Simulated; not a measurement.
Ideal-gas functions of ClH4SSi2, SMILES `[SiH2]S[SiH2]Cl` radical at 500 K and 1 bar, from a frequency run at PBE0-D4/def2-TZVP.

Molar mass 127.72 g/mol, point group C1 (symmetry number 1), electronic degeneracy 2, moments of inertia 123.335, 317.87, 399.284 u Å². Harmonic wavenumbers (cm⁻¹, unscaled): 44, 105, 123, 201, 482, 513, 559, 566, 644, 677, 713, 848, 897, 936, 2174, 2216, 2252, 2267.

Use S(trans) = R[1.5 ln M + 2.5 ln T − 1.1517]; rotational temperatures θ = 24.2544 K / I; S(rot) = R[ln(√π/σ · √(T³/θAθBθC)) + 1.5]; for each mode x = 1.438777 ν̃/T, S = R[x/(eˣ − 1) − ln(1 − e⁻ˣ)] and H = RT x/(eˣ − 1); 1 cm⁻¹ = 0.0119627 kJ/mol; R = 8.31446 J/(mol·K).

By hand: the entropy, in J/(mol·K).

Translation 180.1. Rotation: θ = 0.1967, 0.0763, 0.0607 K, giving 123.8. Vibration, mode by mode: 25.50, 18.30, 16.99, 12.98, 6.23, 5.79, 5.20, 5.12, 4.28, 3.97, 3.66, 2.69, 2.41, 2.21, 0.12, 0.10, 0.10, 0.09, in all 115.8. Electronic 5.8. Sum 425.5 J/(mol·K).

By hand: H − E and G − E in kJ/mol, counted from the electronic energy.

Zero-point energy ½ × 16217 × 0.0119627 = 97.0; thermal vibration 27.9; translation, rotation and pV give 4 RT = 16.6. H − E = 141.5 kJ/mol, and G − E = 141.5 − 500 × 425.5/1000 = -71.2 kJ/mol.

Vibration gives 27 % of the entropy, 60.8 J/(mol·K) of it from the modes under 150 cm⁻¹: soft modes count most, and the harmonic formula is weakest for them. The sum counts one conformer and one mirror image; others add a mixing term.

Wall times of runs on this molecule (8 atoms): PBE0-D4/def2-TZVP relaxation, 49 s; PBE0-D4/def2-TZVP vibrational analysis, 2.3 min. They ran on 4 threads (processor not recorded). The program was a development build.
